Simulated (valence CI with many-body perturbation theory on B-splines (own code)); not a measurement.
## Mc LXXVI: one-electron terms

Calculated by valence CI with perturbative core correlation (CI+MBPT): four valence electrons over a frozen Dirac-Fock core [Kr], radial functions for each j: 9 s, 9 p, 10 d, 8 f, 5 g, 3 h, 1 i, with the one-electron correlation potential Σ1 (screened to all orders), the two-electron term Σ2, the three-electron term Σ3, Breit, model QED; selected single and double excitations, second order for the rest (own B-spline code, finite nucleus).

No measured spectrum was set against this ion. As an estimate, large intervals hold to a few tenths of a per cent, small ones and those within an open d or f shell to about a per cent. The list stops below the first excitations out of the core. Only levels of the ground parity were solved; by the run's estimate the other parity begins above the list, which can be wrong where configurations are misplaced. The start configuration was taken from a lighter ion of the sequence.

These are the spectroscopic orbitals of the CI (the correlating ones are not listed), shaped by the core and the other valence electrons. h is the expectation value of the core's Dirac-Fock operator, without the valence repulsion; Σ1 is computed up to l = 3 at one energy for each symmetry, that of its lowest orbital but kept below the first core excitation, so for empty shells it is not the orbital's own correlation shift; Breit and QED include the response of the core.

| Orbital | h (hartree) | Σ1 (cm⁻¹) | Breit (cm⁻¹) | QED (cm⁻¹) | ⟨r⟩ (bohr) |
| --- | --- | --- | --- | --- | --- |
| 5s1/2 | -171.34 | -14778 | 43164 | 28481 | 0.3531 |
| 6s1/2 | -112.34 | -5935 | 22402 | 15269 | 0.5385 |
| 7s1/2 | -79.359 | -3123 | 12924 | 9073 | 0.7638 |
| 5p1/2 | -167.16 | -16304 | 65397 | 7080 | 0.3502 |
| 6p1/2 | -110.06 | -6744 | 34831 | 3847 | 0.5379 |
| 7p1/2 | -77.979 | -3586 | 19872 | 2302 | 0.7657 |
| 5p3/2 | -148.86 | -10726 | 26111 | 7180 | 0.3962 |
| 6p3/2 | -100.15 | -4849 | 14553 | 4055 | 0.5930 |
| 7p3/2 | -72.008 | -2694 | 10603 | 2485 | 0.8307 |
| 4d3/2 | -233.5 | -27632 | 57511 | -2487 | 0.2212 |
| 5d3/2 | -142.72 | -13729 | 26085 | -756 | 0.3860 |
| 6d3/2 | -96.76 | -6484 | 14408 | -363 | 0.5890 |
| 4d5/2 | -226.55 | -24794 | 36738 | 345 | 0.2297 |
| 5d5/2 | -139.44 | -13207 | 17146 | 482 | 0.3962 |
| 6d5/2 | -94.931 | -6149 | 9639 | 312 | 0.6013 |
| 4f5/2 | -212.79 | -51085 | 24678 | -3893 | 0.2037 |
| 5f5/2 | -133.31 | -13618 | 10932 | -1549 | 0.3759 |
| 4f7/2 | -210.53 | -39879 | 11362 | -2309 | 0.2074 |
| 5f7/2 | -132.2 | -12318 | 5096 | -822 | 0.3800 |
| 5g7/2 | -127.59 |  | 1122 | -816 | 0.3435 |
| 5g9/2 | -127.12 |  | -654 | -469 | 0.3458 |

Among the shells of the start configuration 4d4, Σ1 is largest in size for 4d3/2, where it is 0.054 % of h.

Lowest root of each symmetry, sizes in configuration state functions:

```json
{"J": "0", "Parity": "even", "Roots": "2", "Reference": "26", "Variational": "5475", "Second order": "31195", "Change by selected CI (cm⁻¹)": "-8272", "Change by second order (cm⁻¹)": "-2"}
{"J": "1", "Parity": "even", "Roots": "2", "Reference": "44", "Variational": "13894", "Second order": "88928", "Change by selected CI (cm⁻¹)": "-6796", "Change by second order (cm⁻¹)": "-8"}
{"J": "2", "Parity": "even", "Roots": "2", "Reference": "78", "Variational": "18300", "Second order": "136517", "Change by selected CI (cm⁻¹)": "-8499", "Change by second order (cm⁻¹)": "-14"}
{"J": "3", "Parity": "even", "Roots": "2", "Reference": "77", "Variational": "20885", "Second order": "162838", "Change by selected CI (cm⁻¹)": "-8586", "Change by second order (cm⁻¹)": "-14"}
{"J": "4", "Parity": "even", "Roots": "2", "Reference": "85", "Variational": "21521", "Second order": "169405", "Change by selected CI (cm⁻¹)": "-8081", "Change by second order (cm⁻¹)": "-12"}
```

The run behind this needed 63 s of wall time on one thread of Arm Neoverse V2. The host was shared with other jobs, which can slow a run.
